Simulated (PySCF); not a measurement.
Isomers of C9H9N3, one GFN2-xTB conformer each. Single-point energies are computed at PBE0/pcSseg-1 (PySCF, gas phase, no added dispersion term), electronic only.

| SMILES | GFN2-xTB relative energy (kJ/mol) |
| --- | --- |
| c1ccc(Cn2ccnn2)cc1 | 98.1 |
| Cc1ccccc1-n1ccnn1 | 74.5 |
| Cc1cccc(-n2ccnn2)c1 | 69.6 |
| Cc1ccc(-n2cncn2)cc1 | 0.0 |
| Cc1cn(-c2ccccc2)nn1 | 69.0 |
| c1cc2cnnn2cc1C1CC1 | 117.0 |
| C=Cc1c(C)ccc2cnnn12 | 124.9 |
| C=Cn1nnc2cccc(C)c21 | 107.9 |

Conformers: `[cH:1]1[cH:2][cH:3][c:4]([CH2:5][n:6]2[cH:7][cH:8][n:9][n:10]2)[cH:11][cH:12]1` with C3–C4–C5–N6 65°, C4–C5–N6–C7 69°; `[CH3:1][c:2]1[cH:3][cH:4][cH:5][cH:6][c:7]1-[n:8]1[cH:9][cH:10][n:11][n:12]1` with C6–C7–N8–C9 -35°; `[CH3:1][c:2]1[cH:3][cH:4][cH:5][c:6](-[n:7]2[cH:8][cH:9][n:10][n:11]2)[cH:12]1` with C5–C6–N7–C8 -12°; `[CH3:1][c:2]1[cH:3][cH:4][c:5](-[n:6]2[cH:7][n:8][cH:9][n:10]2)[cH:11][cH:12]1` with C4–C5–N6–C7 4°; `[CH3:1][c:2]1[cH:3][n:4](-[c:5]2[cH:6][cH:7][cH:8][cH:9][cH:10]2)[n:11][n:12]1` with C3–N4–C5–C6 7°; `[cH:1]1[cH:2][c:3]2[cH:4][n:5][n:6][n:7]2[cH:8][c:9]1[CH:10]1[CH2:11][CH2:12]1` with C8–C9–C10–C11 33°; `[CH2:1]=[CH:2][c:3]1[c:4]([CH3:5])[cH:6][cH:7][c:8]2[cH:9][n:10][n:11][n:12]12` with C1–C2–C3–C4 -33°; `[CH2:1]=[CH:2][n:3]1[n:4][n:5][c:6]2[cH:7][cH:8][cH:9][c:10]([CH3:11])[c:12]12` with C1–C2–N3–N4 0°.

**Question.** What does PBE0/pcSseg-1 give for the same structures?

**Answer.** 
```csv
SMILES,PBE0/pcSseg-1 E (Eh),PBE0/pcSseg-1 (kJ/mol),GFN2-xTB (kJ/mol),point group
Cc1ccc(-n2cncn2)cc1,-511.96507,0.0,0.0,near Cs
Cc1cn(-c2ccccc2)nn1,-511.93926,67.8,69.0,near Cs
Cc1cccc(-n2ccnn2)c1,-511.93657,74.8,69.6,C1
Cc1ccccc1-n1ccnn1,-511.93390,81.8,74.5,C1
c1ccc(Cn2ccnn2)cc1,-511.93282,84.7,98.1,C1
C=Cn1nnc2cccc(C)c21,-511.92035,117.4,107.9,Cs
C=Cc1c(C)ccc2cnnn12,-511.91001,144.5,124.9,C1
c1cc2cnnn2cc1C1CC1,-511.90129,167.4,117.0,near Cs
```

Both levels put the same isomer lowest; measured from each level's own lowest isomer, the values differ by up to 50.4 kJ/mol (c1cc2cnnn2cc1C1CC1: 117.0 against 167.4). As drawn, the highest has a three-membered ring, which the lowest lacks. Neighbours about 10 kJ/mol apart or less (Cc1cn(-c2ccccc2)nn1 and Cc1cccc(-n2ccnn2)c1; Cc1cccc(-n2ccnn2)c1 and Cc1ccccc1-n1ccnn1; Cc1ccccc1-n1ccnn1 and c1ccc(Cn2ccnn2)cc1) can change places with a better method, another conformer or zero-point energy.

**Question.** Which frontier levels, dipoles and rotational constants go with these structures?

**Answer.** 
| SMILES | HOMO (eV, PBE0/pcSseg-1) | LUMO (eV) | dipole (D) | A, B, C (MHz) |
| --- | --- | --- | --- | --- |
| Cc1ccc(-n2cncn2)cc1 | -6.82 | -1.09 | 3.40 | 3623, 510.5, 448.8 |
| Cc1cn(-c2ccccc2)nn1 | -6.94 | -1.22 | 3.97 | 3279, 527.8, 456.4 |
| Cc1cccc(-n2ccnn2)c1 | -7.05 | -1.22 | 4.16 | 2400, 599.8, 482.9 |
| Cc1ccccc1-n1ccnn1 | -7.14 | -1.08 | 4.00 | 2214, 713.5, 559.1 |
| c1ccc(Cn2ccnn2)cc1 | -7.49 | -0.69 | 4.64 | 2420, 561.7, 536.7 |
| C=Cn1nnc2cccc(C)c21 | -6.65 | -1.50 | 4.19 | 1686, 887.1, 583.4 |
| C=Cc1c(C)ccc2cnnn12 | -6.32 | -1.78 | 5.04 | 1643, 918.4, 596.5 |
| c1cc2cnnn2cc1C1CC1 | -6.39 | -1.41 | 5.47 | 2514, 623.5, 519.9 |

**Question.** As an exercise, what shares would exp(−E/RT) give at 2000 K from these electronic energies alone (no entropy, no degeneracies)?

**Answer.** RT = 16.629 kJ/mol: Cc1ccc(-n2cncn2)cc1 95.9 %, Cc1cn(-c2ccccc2)nn1 1.6 %, Cc1cccc(-n2ccnn2)c1 1.1 %, Cc1ccccc1-n1ccnn1 0.7 %, c1ccc(Cn2ccnn2)cc1 0.6 %, C=Cn1nnc2cccc(C)c21 0.1 %, C=Cc1c(C)ccc2cnnn12 under 0.1 %, c1cc2cnnn2cc1C1CC1 under 0.1 %.

Timing: 8 timed runs behind this (PBE0/pcSseg-1 NMR shielding; inputs of 21 atoms) needed 47 s to 5.7 min of wall time each (median 2.3 min), on one thread of various Arm Neoverse and Intel Xeon processors (where recorded). Some hosts were shared, so the times are rough.
